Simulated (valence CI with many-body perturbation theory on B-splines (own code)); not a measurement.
Rg¹⁰⁴⁺: E2, E3, M1, M2 decay

Level of theory: configuration interaction combined with many-body perturbation theory (CI+MBPT): five valence electrons over a frozen Dirac-Fock core [He], a basis of 9 s, 9 p, 8 d, 6 f, 3 g, 1 h functions for each j, with the one-electron correlation potential Σ1, the two-electron term Σ2, the three-electron term Σ3, Breit, model QED; selected CI, second order for the rest (own B-spline code, finite nucleus).

No measured spectrum was set against this ion. As an estimate, large intervals hold to a few tenths of a per cent, small ones and those within an open d or f shell to about a per cent. Among the levels kept, up to 1800 cm⁻¹ of a level comes from second order outside the variational space, and about a tenth of that is noise between levels of different J, which matters for small intervals. The start configuration was taken from a lighter ion of the sequence.

Lines 51 to 78 of 78 in falling wavelength, among levels below 33508 eV, chosen from the decays that carry over 1 % of a level's rate. Wavelengths and rates use the calculated energies. Electric multipoles are in the length gauge, E1 and E2 with the static RPA response of the core. S is in atomic units (e²a₀⁴ for E2 and M2, e²a₀⁶ for E3), for M1 in squared Bohr magnetons. Weak lines are less certain than strong ones. Lines between different terms over intervals too small for the method are left out, as are lines whose strength nearly cancels. The highest levels of a list are the least certain.

Levels are named by their leading jj configuration (3d3/2^4 stands for four electrons in 3d with j = 3/2), which in mixed levels can hold well under half, so a name can repeat and another be missing. Letters in brackets count levels of one name in rising energy.

| λ vac (nm) | Upper | Lower | Type | A (s⁻¹) | S (a.u.) |
| --- | --- | --- | --- | --- | --- |
| 0.05613 | (2s^2 2p1/2 2p3/2 3p3/2) J=7/2 | (2s^2 2p1/2 2p3/2^2) J=5/2 | E2 | 1.21e+13 | 4.80e-06 |
| 0.05612 | (2s^2 2p1/2 2p3/2 3p3/2) J=3/2 [a] | (2s^2 2p1/2 2p3/2^2) J=5/2 | E2 | 9.22e+12 | 1.83e-06 |
| 0.05611 | (2s^2 2p1/2 2p3/2 3p3/2) J=5/2 [a] | (2s^2 2p1/2 2p3/2^2) J=3/2 | E2 | 1.07e+13 | 3.19e-06 |
| 0.05611 | (2s 2p1/2^2 2p3/2 3p3/2) J=1/2 [a] | (2s 2p1/2^2 2p3/2^2) J=5/2 | E2 | 1.94e+13 | 1.93e-06 |
| 0.05610 | (2s^2 2p1/2 2p3/2 3p3/2) J=1/2 [a] | (2s^2 2p1/2 2p3/2^2) J=3/2 | E2 | 9.27e+12 | 9.20e-07 |
| 0.05609 | (2s^2 2p1/2 2p3/2 3p3/2) J=3/2 [a] | (2s^2 2p1/2 2p3/2^2) J=3/2 | E2 | 4.01e+12 | 7.95e-07 |
| 0.05586 | (2s^2 2p1/2 2p3/2 3p3/2) J=1/2 [b] | (2s^2 2p1/2 2p3/2^2) J=5/2 | E2 | 2.14e+13 | 2.08e-06 |
| 0.05583 | (2s^2 2p1/2 2p3/2 3p3/2) J=1/2 [b] | (2s^2 2p1/2 2p3/2^2) J=3/2 | E2 | 1.23e+13 | 1.19e-06 |
| 0.05419 | (2s^2 2p1/2 2p3/2 3d5/2) J=9/2 | (2s^2 2p1/2 2p3/2^2) J=5/2 | M2 | 2.15e+12 | 8.97e-07 |
| 0.05419 | (2s^2 2p1/2 2p3/2 3d5/2) J=9/2 | (2s^2 2p1/2 2p3/2^2) J=5/2 | E3 | 1.46e+11 | 6.35e-08 |
| 0.05418 | (2s^2 2p1/2 2p3/2 3d5/2) J=7/2 | (2s^2 2p1/2 2p3/2^2) J=3/2 | M2 | 1.85e+12 | 6.18e-07 |
| 0.04147 | (2s^2 2p1/2^2 4p3/2) J=3/2 | (2s^2 2p1/2^2 2p3/2) J=3/2 | E2 | 6.13e+12 | 2.69e-07 |
| 0.04083 | (2s^2 2p1/2^2 4f7/2) J=7/2 | (2s^2 2p1/2^2 2p3/2) J=3/2 | E2 | 7.33e+13 | 5.95e-06 |
| 0.03794 | (2s^2 2p1/2 2p3/2 3p3/2) J=5/2 [a] | (2s^2 2p1/2^2 2p3/2) J=3/2 | M1 | 3.64e+12 | 4.42e-02 |
| 0.03794 | (2s^2 2p1/2 2p3/2 3p3/2) J=5/2 [a] | (2s^2 2p1/2^2 2p3/2) J=3/2 | E2 | 2.97e+12 | 1.25e-07 |
| 0.03794 | (2s^2 2p1/2 2p3/2 3p3/2) J=1/2 [a] | (2s^2 2p1/2^2 2p3/2) J=3/2 | E2 | 7.07e+12 | 9.92e-08 |
| 0.03794 | (2s^2 2p1/2 2p3/2 3p3/2) J=1/2 [a] | (2s^2 2p1/2^2 2p3/2) J=3/2 | M1 | 2.48e+12 | 1.00e-02 |
| 0.03794 | (2s^2 2p1/2 2p3/2 3p3/2) J=7/2 | (2s^2 2p1/2^2 2p3/2) J=3/2 | E2 | 1.67e+13 | 9.37e-07 |
| 0.03794 | (2s^2 2p1/2 2p3/2 3p3/2) J=3/2 [a] | (2s^2 2p1/2^2 2p3/2) J=3/2 | E2 | 1.39e+13 | 3.89e-07 |
| 0.03788 | (2s^2 2p1/2 2p3/2 3p3/2) J=3/2 [b] | (2s^2 2p1/2^2 2p3/2) J=3/2 | M1 | 3.56e+12 | 2.87e-02 |
| 0.03788 | (2s^2 2p1/2 2p3/2 3p3/2) J=3/2 [b] | (2s^2 2p1/2^2 2p3/2) J=3/2 | E2 | 2.69e+12 | 7.48e-08 |
| 0.03787 | (2s^2 2p1/2 2p3/2 3p3/2) J=5/2 [b] | (2s^2 2p1/2^2 2p3/2) J=3/2 | E2 | 1.38e+13 | 5.78e-07 |
| 0.03782 | (2s^2 2p1/2 2p3/2 3p3/2) J=1/2 [b] | (2s^2 2p1/2^2 2p3/2) J=3/2 | E2 | 9.13e+12 | 1.26e-07 |
| 0.03712 | (2s 2p1/2^2 2p3/2 3d3/2) J=5/2 | (2s^2 2p1/2^2 2p3/2) J=3/2 | E2 | 8.38e+13 | 3.16e-06 |
| 0.03711 | (2s 2p1/2^2 2p3/2 3d3/2) J=7/2 | (2s^2 2p1/2^2 2p3/2) J=3/2 | E2 | 1.40e+14 | 7.06e-06 |
| 0.03710 | (2s 2p1/2^2 2p3/2 3d3/2) J=3/2 | (2s^2 2p1/2^2 2p3/2) J=3/2 | E2 | 3.00e+13 | 7.52e-07 |
| 0.03705 | (2s^2 2p1/2 2p3/2 3d5/2) J=7/2 | (2s^2 2p1/2^2 2p3/2) J=3/2 | M2 | 1.69e+12 | 8.45e-08 |
| 0.03704 | (2s^2 2p1/2 2p3/2 3d5/2) J=9/2 | (2s^2 2p1/2^2 2p3/2) J=3/2 | E3 | 6.71e+11 | 2.04e-08 |

Run time: the run behind this took 2.4 min of wall time on one thread of Arm Neoverse V2. The host was shared, so the time is rough.
